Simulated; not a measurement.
Someone meant to run MP2/STO-3G on H5B3N3 (SMILES B1[N]BNBN1), doublet, geometry from GFN2-xTB.

The program was given this input:
Input:
```yaml
crystal:
  periodic: [false, false, false]
  atoms:
    - {symbol: B, position_ang: [-0.91062503, 1.13149532, 0.29076823]}
    - {symbol: N, position_ang: [-1.37695949, -0.12573446, 0.01619112]}
    - {symbol: B, position_ang: [-0.69719392, -1.27831028, -0.27186253]}
    - {symbol: N, position_ang: [0.73883889, -1.11549616, -0.28144257]}
    - {symbol: B, position_ang: [1.35780215, 0.12398515, -0.01596586]}
    - {symbol: N, position_ang: [0.53097538, 1.23144686, 0.26651132]}
    - {symbol: H, position_ang: [-1.57325668, 2.06827039, 0.52850262]}
    - {symbol: H, position_ang: [-1.18458869, -2.32009784, -0.49607420]}
    - {symbol: H, position_ang: [1.29505236, -1.93143915, -0.48782490]}
    - {symbol: H, position_ang: [1.70886214, 0.15604153, -0.02009384]}
    - {symbol: H, position_ang: [0.93489140, 2.13506227, 0.46160388]}
basis:
  gaussian:
    orbitals: STO-3G
magnetization: {spin_polarized: true, initial_magnetization: 1}
correlation: {method: mp2}
```

What the program printed (banner, timings and long lists left out):

```
Functional definition: HF
487 factors; integrals over basis functions are off by at most 5.8e-5 eV
mean field evaluation 1: about -6394.9721 eV, gradient 1.8e1 eV
mean field evaluation 2: about -6395.1585 eV, gradient 1.8e1 eV
mean field evaluation 4: about -6398.5406 eV, gradient 2.6e0 eV
mean field evaluation 8: about -6398.6612 eV, gradient 1.5e-1 eV
mean field -6398.66182215 eV, -235.1464847953 hartree, gradient 1.4e-6 eV, S^2 0.765458; 0 other end points of the search recorded, 0 dependent functions left out
6 core orbitals not correlated
reference -6398.66182215 eV, -235.1464847953 hartree; 15, 14 occupied and 14, 15 virtual orbitals, 487 factors
second order -6.91484118 eV of doubles, -0.00000000 eV of singles
Total energy: -6405.57666333 eV, -235.4006005216 hartree
```

Question: Diagnose this run.

Answer: Two atoms were placed far too close. The run ends without an error, but with the wrong result: -235.40060 Eh against -237.74388 Eh for the correct input (2.34 Eh). <S^2> gives no warning (0.765 against 0.763); the sign is in the coordinates, where the fourth H sits almost on top of the third B. Mend: move them back to a bonding distance.
```diff
-    - {symbol: H, position_ang: [1.70886214, 0.15604153, -0.02009384]}
+    - {symbol: H, position_ang: [2.52800212, 0.23083975, -0.02972578]}
```
